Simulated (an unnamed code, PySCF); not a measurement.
Pulling on the Be1–H2 bond in BeH2O (SMILES [BeH][OH]) (multiplicity 1 held, fragments rigid). Energies count from the point at 1.328 Å.
Geometry at that point (charge 0, multiplicity 1):
```xyz
4

Be    -0.784    -0.353     0.030
H     -1.995    -0.895     0.080
O      0.511     0.185    -0.074
H      1.042     0.825     0.390
```

R- and RO- levels are restricted; in cc, def2 and unpolarised 6-31G sets they are followed outwards from rest. Unrestricted levels (U-) break spin symmetry where that is lower. Active spaces are followed from a long bond inwards. Levels need not reach the same state.

Frozen-core correlation. Rows in 3-21G, 6-31G* carry no dispersion term and start afresh at each structure (6-31G* with six Cartesian d functions). MP2/6-31G* freezes PySCF's default core, which is smaller on s-block atoms.

Codes used: the unnamed code with Gaussian orbitals; PySCF for 3-21G rows, 6-31G* rows. Each number belongs to the level named beside it.

```json
[
 {"level": "R-HF/3-21G", "energy at R = 4.249 Å (kcal/mol)": "162.51"},
 {"level": "U-HF/aug-cc-pVTZ", "energy at R = 4.249 Å (kcal/mol)": "72.13"},
 {"level": "U-r2SCAN/aug-cc-pVTZ", "energy at R = 4.249 Å (kcal/mol)": "…"},
 {"level": "R-B3LYP/aug-cc-pVTZ", "energy at R = 4.249 Å (kcal/mol)": "122.70"},
 {"level": "R-MP2/6-31G*", "energy at R = 4.249 Å (kcal/mol)": "123.45"},
 {"level": "R-CCSD/aug-cc-pVTZ", "energy at R = 4.249 Å (kcal/mol)": "96.03"},
 {"level": "U-CCSD/aug-cc-pVTZ", "energy at R = 4.249 Å (kcal/mol)": "93.32"},
 {"level": "FIC-NEVPT4(SD) on CASSCF(2,2)/aug-cc-pVTZ", "energy at R = 4.249 Å (kcal/mol)": "92.19"},
 {"level": "FIC-MRCISD+Q on CASSCF(2,2)/aug-cc-pVTZ", "energy at R = 4.249 Å (kcal/mol)": "92.84"}
]
```

With the bond stretched this far, R-CCSD ends too high (96.03 kcal/mol, against 92.84 from FIC-MRCISD+Q), which is a failure of coupled cluster on a closed-shell reference and not the bond's true energy.

**Question.** What belongs in the gaps?

**Answer.** 
- U-r2SCAN/aug-cc-pVTZ, energy at R = 4.249 Å (kcal/mol): 89.20

Doubts at one or more of the structures used: a restricted determinant that unrestricted orbitals would lower (R-HF/3-21G, R-B3LYP/aug-cc-pVTZ, R-MP2/6-31G*, R-CCSD/aug-cc-pVTZ); a spin-contaminated determinant (U-HF/aug-cc-pVTZ, U-r2SCAN/aug-cc-pVTZ, U-CCSD/aug-cc-pVTZ); other coupled-cluster roots lie near (R-CCSD/aug-cc-pVTZ); T1 above 0.05 (R-CCSD/aug-cc-pVTZ); the program's own flag: other amplitudes (U-CCSD/aug-cc-pVTZ).
